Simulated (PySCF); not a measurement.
Job file and geometry (Å, from GFN2-xTB) of an NMR shielding run on SMILES C1=CCB(C)C=CB1N, C6H11B2N, PySCF 2.14.0, density-fitted response routines, GIAO PBE0/pcSseg-1 NMR shielding, non-relativistic, gas phase; density fitting, a coarse starting grid and PySCF grid level 2 are the driver's defaults:

```
$ OMP_NUM_THREADS=1 python probes_run.py task.json out

{"job": {"kind": "nmr", "xc": "PBE0", "basis": "pcSseg-1"}, "charge": 0, "multiplicity": 1}
C     -2.889016     0.618817    -0.129847
B     -1.346547     0.256567    -0.154769
C     -0.361096     1.375427    -0.555741
C      0.972043     1.376806    -0.378985
B      1.859509     0.193828     0.123039
N      3.060476     0.487725     0.762277
C      1.518851    -1.286468    -0.221362
C      0.315544    -1.855745    -0.192816
C     -0.949137    -1.214162     0.285147
H     -3.486569    -0.030551     0.506607
H     -3.080923     1.649071     0.165063
H     -3.285357     0.514127    -1.141332
H     -0.803575     2.285430    -0.961529
H      1.509507     2.284947    -0.654314
H      3.353584     1.422416     0.992963
H      3.707332    -0.214056     1.080699
H      2.347361    -1.917531    -0.532701
H      0.211102    -2.898352    -0.480469
H     -0.878971    -1.134962     1.379260
H     -1.779266    -1.902655     0.105778
```

Question: Write the output of this run.

Answer: 
```
coarse grid: 16576 points
cycle   1  E = -339.1407792741  dE =  1.108e+00  |g| = 5.957e-01  |ddm| = 3.994e+00
cycle   2  E = -339.1297433848  dE =  1.104e-02  |g| = 6.467e-01  |ddm| = 1.170e+00
cycle   3  E = -339.2359099727  dE = -1.062e-01  |g| = 7.410e-02  |ddm| = 6.538e-01
cycle   4  E = -339.2368224448  dE = -9.125e-04  |g| = 4.570e-02  |ddm| = 9.771e-02
cycle   5  E = -339.2373472397  dE = -5.248e-04  |g| = 7.840e-03  |ddm| = 4.148e-02
cycle   6  E = -339.2373587116  dE = -1.147e-05  |g| = 4.062e-03  |ddm| = 1.006e-02
cycle   7  E = -339.2373630869  dE = -4.375e-06  |g| = 6.116e-04  |ddm| = 3.622e-03
final grid: 159752 points
cycle   8  E = -339.2829435132  dE = -4.472e-05  |g| = 9.774e-03  |ddm| = 3.291e-02
cycle   9  E = -339.2829386355  dE =  4.878e-06  |g| = 1.099e-02  |ddm| = 1.750e-02
cycle  10  E = -339.2829673900  dE = -2.875e-05  |g| = 1.053e-03  |ddm| = 8.975e-03
cycle  11  E = -339.2829676485  dE = -2.585e-07  |g| = 2.781e-04  |ddm| = 1.012e-03
cycle  12  E = -339.2829676660  dE = -1.747e-08  |g| = 8.961e-05  |ddm| = 3.033e-04
cycle  13  E = -339.2829676676  dE = -1.665e-09  |g| = 4.048e-05  |ddm| = 9.670e-05
cycle  14  E = -339.2829676681  dE = -4.190e-10  |g| = 7.537e-06  |ddm| = 4.040e-05
converged SCF energy = -339.2829676681

GIAO shielding tensors (ppm)
atom      isotropic    diamagn.    paramagn.     s11        s22        s33       span
  0 C      170.366     253.156     -82.790    154.748    169.951    186.400     31.652
  1 B       28.831     187.840    -159.009    -28.728     -6.160    121.381    150.109
  2 C       27.261     256.994    -229.733    -94.986     15.501    161.267    256.252
  3 C       14.809     257.582    -242.772   -109.237     -5.445    159.110    268.346
  4 B       66.517     192.782    -126.264     31.635     51.005    116.912     85.277
  5 N      159.311     315.749    -156.438     75.654    196.275    206.002    130.347
  6 C       50.419     258.766    -208.347    -64.091     59.831    155.516    219.607
  7 C       29.845     254.521    -224.676    -94.103     27.962    155.675    249.777
  8 C      147.167     254.523    -107.356    117.516    149.429    174.556     57.040
  9 H       30.913      30.666       0.246     27.043     30.577     35.118      8.075
 10 H       30.641      30.548       0.093     26.746     29.295     35.880      9.134
 11 H       30.915      29.544       1.370     27.308     29.148     36.287      8.978
 12 H       24.051      32.161      -8.110     20.256     23.199     28.697      8.441
 13 H       23.975      31.477      -7.502     20.090     23.563     28.271      8.181
 14 H       27.947      30.331      -2.384     23.167     25.814     34.860     11.694
 15 H       28.000      29.911      -1.911     23.127     26.121     34.753     11.626
 16 H       25.523      30.841      -5.318     23.366     24.607     28.595      5.229
 17 H       24.631      30.823      -6.192     21.895     23.847     28.152      6.257
 18 H       29.500      32.018      -2.518     24.484     29.884     34.132      9.647
 19 H       28.733      32.399      -3.667     24.137     29.819     32.242      8.105
```

Size and cost of the density-fitted run: 208 basis functions, 68 s wall time on 1 thread of an Arm Neoverse N1, shared host; peak memory 0.93 GiB.
